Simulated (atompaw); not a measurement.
**PBE PAW (atompaw) dataset for Sb (Z = 51), scalar-relativistic all-electron reference.**

- Element: Sb (Z = 51)
- Generator: atompaw 4.2.0.5
- Type: PAW
- Functional: PBE
- Relativity: scalar-relativistic
- Frozen core: [Kr]
- Valence charge: 15
- Reference configuration: 4d10 5s2 5p2 (charge +1)
- Partial waves: 5s (bound): rc 1.95 bohr; 5s channel at -0.75 Ry: rc 1.95 bohr; 5p (bound): rc 1.70 bohr; 5p channel at 3.75 Ry: rc 1.95 bohr; 4d (bound): rc 1.95 bohr; 4d channel at -1 Ry: rc 1.95 bohr
- Local potential: troulliermartins scheme with l = 3 at -0.5 Ry, radius 1.35 bohr
- Core correction: smooth core density matched at 1.50 bohr
- Augmentation charge: gaussian compensation charge, radius 1.65 bohr; PAW radius 1.95 bohr; waves and projectors: custom polynom2 7 10 vanderbiltortho

Results:

```
Cutoffs needed                                           : 25 Ry and 100 Ry (the cutoffs (Ry, on a coarse ladder) from which the occupation-weighted sum of valence levels, in a spherical-Bessel basis at the reference potential, stays within 10 and 1 mRy of its value at 400 Ry)
Ghost test                                               : ghost states, extra bound levels that the all-electron valence spectrum of the same l lacks: s at -497.8 eV, p at -332.4 eV; a true bound ghost makes a file unfit for plane-wave use (spherical-Bessel basis up to 400 Ry, 20 bohr box)
Lowest eigenvalue of the overlap operator                : 0.07 (s channel)
Overlap eigenvalues printed by atompaw (projector basis) : 0.00801, 0.244, 4.02, 1.97e+03, 2.29e+03, 4.25e+03
Share of each valence orbital outside the PAW sphere     : 5s 57 %, 5p 77 %, 4d 3 %
```

Generation and tests took about 2.7 s on one core of a shared server CPU.
